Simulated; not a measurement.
Reaction (cleavage of the Ge–Si bond): `O[CH2][GeH2][SiH3]` + NH₃ → `[NH2][GeH2][CH2]O` + SiH₄

Program: an electronic-structure code. Geometries: PBE0-D4/def2-TZVP. ΔE: electronic, gas phase. CCSD(T)/CBS is the MP2 limit (def2-TZVPP, def2-QZVPP) plus CCSD(T) − MP2 in def2-TZVPP, frozen cores. This one scheme is used for every species. Functionals use def2-TZVPP. B3LYP here is the variant with VWN-RPA as its local correlation; programs differ in this. For Ge outer-core shells are correlated without core-valence functions, which leaves a few kJ/mol of doubt a bond. Scalar relativity is left out up to krypton. Each species was taken in one conformer, which may not be the lowest.

(1) Is it downhill or uphill in electronic energy at CCSD(T)/CBS, and by how much? (Best estimate.)

(2) What do these levels give: r2SCAN-D4, PBE0-D4, ωB97X-V, ωB97M-V, PBE, B3LYP, HF/def2-TZVPP, SCS-MP2/def2-TZVPP, CCSD(T)/def2-TZVPP, SCS-MP2/def2-QZVPP, HF/CBS(def2), MP2/CBS(def2)? (Best estimate.)

Largest T1 diagnostic among the species: 0.011.

Answers

(1) Computed: Uphill: ΔE = +0.06 eV.

(2) The calculation gave: r2SCAN-D4 0.07, PBE0-D4 0.13, ωB97X-V 0.02, ωB97M-V 0.02, PBE 0.13, B3LYP 0.04, HF/def2-TZVPP -0.02, SCS-MP2/def2-TZVPP -0.04, CCSD(T)/def2-TZVPP 0.02, SCS-MP2/def2-QZVPP -0.02, HF/CBS(def2) -0.02, MP2/CBS(def2) 0.02 eV.

Wall times of runs on species here (4 to 12 atoms): B97M-V/def2-TZVPP single point (2 runs), 1.2 to 2 s each on 2 threads; CCSD(T)/def2-TZVPP single point (4 runs), 1 s to 4.8 min each on 2 to 4 threads. They ran on various AMD EPYC and Arm Neoverse processors (where recorded). Some hosts were shared, so the times are rough. The program was a development build.
